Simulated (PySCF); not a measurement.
CH8FN3Si, SMILES N[Si](N)(CF)N.

The structure is a stationary point at PBE0-D3(BJ)/def2-SVP. The structure was generated by enumeration, and PubChem lists no compound with its InChIKey, so it may never have been made. One conformer was computed; it need not be the lowest.

Two levels are set side by side: TDDFT-PBE/def2-SVPD (PySCF) and TDDFT-PBE0/def2-SVPD (PySCF). Vertical, same geometry. The lowest singlet is HOMO→LUMO 99 % with PBE and HOMO→LUMO 93 % with the other functional; states are paired by order. Differences are taken from unrounded values.

```tsv
quantity	TDDFT-PBE0	TDDFT-PBE	TDDFT-PBE minus TDDFT-PBE0
lowest singlet excitation (eV)	6.34	5.42	-0.92
lowest triplet excitation (TDA) (eV)	6.09	5.28	-0.81
```

Functionals without exact exchange tend to place singlet excitations lower, as here. Differences between two approximate levels are no errors against the true value.

Rough cost on one machine, each run with all the roots and properties that it gave: TDDFT-PBE0 against TDDFT-PBE about 4 times.
